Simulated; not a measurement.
Consider the substitution at a C–C bond: `CCBNC` + NH₃ → `CNBCN` + CH₄.

Gas-phase electronic energies from the program, PBE0-D4/def2-TZVP geometries. CBS: MP2 limit from def2 TZ/QZ plus the TZ coupled-cluster correction, frozen cores. This one scheme is used for every species. Functionals use def2-TZVPP. One conformer a species, not always the lowest.

```csv
level,ΔE (kJ/mol)
r2SCAN-D4,38.7
PBE0-D4,38.7
B2PLYP,36.5
PBE0,37.2
HF/def2-TZVPP,32.7
CCSD/def2-TZVPP,39.9
CCSD(T)/def2-TZVPP,40.5
HF/def2-QZVPP,32.9
```

Q: What does CCSD(T)/CBS give? (Estimate.)

A: The calculation gave: +41.9 kJ/mol. The listed levels differ from it by -3.2, -3.2, -5.4, -4.7, -9.2, -2.0, -1.4, -9.0 kJ/mol.

Largest T1 diagnostic among the species: 0.011.

In def2-TZVPP, CCSD(T) changes the Hartree–Fock value by +7.8 kJ/mol (the triples alone add +0.6 kJ/mol) and MP2 changes it by +10.7 kJ/mol.

CCSD(T)/CBS has its own doubt, a few kJ/mol and more with outer-core shells, so smaller differences from it don't rank the levels.

Wall times of runs on species here (4 to 15 atoms): PBE0-D4/def2-TZVPP single point (4 runs), 0.25 to 3.1 s each; CCSD(T)/def2-TZVPP single point (4 runs), 0.55 s to 14 min each. They ran on 2 to 4 threads of various AMD EPYC and Arm Neoverse processors (where recorded). Some hosts were shared, and the program was a development build.
